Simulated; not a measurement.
Species: AgF, charge 1, doublet. AgF+ (parent SMILES [F][Ag], doublet).
B3LYP-D3(BJ)/def2-TZVP minimum from the program:
```xyz
2

Ag     0.0000     0.0000    -0.3168
F      0.0000     0.0000     1.6545
```
Charge +1, spin multiplicity 2.

Total energies in def2-SVP, 17 correlated electrons, 5 frozen orbitals. Radicals and triplets start from unrestricted determinants; spin-orbit coupling is neglected. Correlated methods leave the cores frozen (noble-gas shells, and filled d and f shells in the p block). Past Kr the def2 sets carry scalar-relativistic core potentials. The determinant of AgF+ (parent SMILES [F][Ag], doublet) is a saddle point of the SCF energy; a lower one exists, which strains HF and MP2. The spin of AgF+ (parent SMILES [F][Ag], doublet) was assumed, and the state is the lowest found for it at CCSD(T), though not at HF.

| method | program | energy (Eh) | minus CCSDT(Q) (mEh) |
|---|---|---|---|
| HF | unnamed code | -245.10165 | 379.16 |
| MP2 | unnamed code | -245.46302 | 17.79 |
| CCSD | unnamed code | -245.47305 | 7.77 |
| CCSD(T) | unnamed code | -245.48007 | 0.75 |
| CCSDT(Q) | unnamed code | -245.48082 | 0.00 |

Rough core times of the program's runs on a shared machine: CCSD(T) under 20 s, CCSDT(Q) 60 s.
